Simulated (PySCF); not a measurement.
## Property card for `C=C[C@@H]1CC[C@@H](C(=O)F)C1`

Species: C8H11FO.
Z-matrix (Å and degrees, GFN2-xTB geometry), rows numbered from 1:
```
C 
C   1  1.3193
C   2  1.4950  1  124.73
C   3  1.5467  2  112.34  1  -121.64
C   4  1.5377  3  107.00  2  -134.59
C   5  1.5298  4  105.40  3   -11.98
C   6  1.4938  5  111.30  4   -85.39
O   7  1.1786  6  131.02  5     3.62
F   7  1.3716  6  110.25  5  -176.63
C   3  1.5355  2  112.00  1   120.90
H   1  1.0765  2  122.00  3   179.82
H   1  1.0776  2  121.77  3    -0.08
H   2  1.0830  1  120.29  3  -179.93
H   3  1.0935  2  109.24  1    -0.03
H   4  1.0882  3  110.06  2   104.82
H   4  1.0900  3  110.53  2   -14.02
H   5  1.0890  4  111.78  3  -133.07
H   5  1.0898  4  110.69  3   106.02
H   6  1.0935  5  113.52  4   153.05
H  10  1.0909  3  110.16  2    38.06
H  10  1.0889  3  112.47  2   -83.09
```

Among its groups: C=C double bond and C–F bond.

From GFN2-xTB geometry:

* Point group of the GFN2-xTB geometry: C1
* Rotational constants A, B, C of the GFN2-xTB geometry: 2.325, 0.837, 0.752 GHz

From PBE0/pcSseg-1 ground state and GIAO shieldings, non-relativistic (PySCF):

- Dipole moment: 2.98 D
- HOMO energy: -7.60 eV
- LUMO energy: -0.46 eV
- HOMO–LUMO gap: 7.14 eV
- Lowest Hirshfeld atomic charge: -0.21 e on O8
- Highest Hirshfeld atomic charge: +0.25 e on C7
- 13C chemical shifts (computed TMS as zero) by class: 175.8 (C7), 151.7 (C2), 121.2 (C1), 47.9 (C6), 47.4 (C3), 42.4 (C10), 32.8 (C4), 30.3 (C5) ppm
- 1H chemical shifts (computed TMS as zero) by class: 5.88 (H13), 5.38 (H12), 5.23 (H11), 3.02 (H19), 2.55 (H14), 2.36 (H15), 2.33 (H17), 2.23 (H21), 1.73 (H18), 1.68 (H20), 1.47 (H16) ppm
- Isotropic shieldings of nuclei other than C and H, by class: -115 (O8), 128 (F9) ppm
- Mayer bond orders between heavy atoms: C1–C2 2.00, C2–C3 1.00, C3–C4 0.99, C4–C5 1.02, C5–C6 1.00, C6–C7 0.95, C7–O8 2.08, C7–F9 0.94, C6–C10 0.99, C10–C3 0.97

Monoisotopic mass (most abundant isotopes): 142.0794 u.

The dipole matches unit charges of opposite sign 0.62 Å apart (1 e·Å = 4.8032 D). With B = h/(8π²I), that is 505.379 GHz u Å² over I, the principal moments of inertia are 217.4, 603.4 and 671.8 u Å² (most abundant isotopes); the inertial defect Ic − Ia − Ib is -149.0 u Å² (zero for a rigid planar frame, negative otherwise). The rotational constants make it an asymmetric top with κ = (2B − A − C)/(A − C) = -0.89, nearer the prolate limit (−1).

One conformer (not necessarily the lowest) at the GFN2-xTB geometry, without solvent, vibrations or thermal averaging. GFN2-xTB frequencies show an imaginary mode (33i cm⁻¹), so this geometry is no minimum at that level.

For the NMR shielding job (PBE0/pcSseg-1), time: 42 s wall. Hardware: one thread, Arm Neoverse V2, no GPU (shared host).
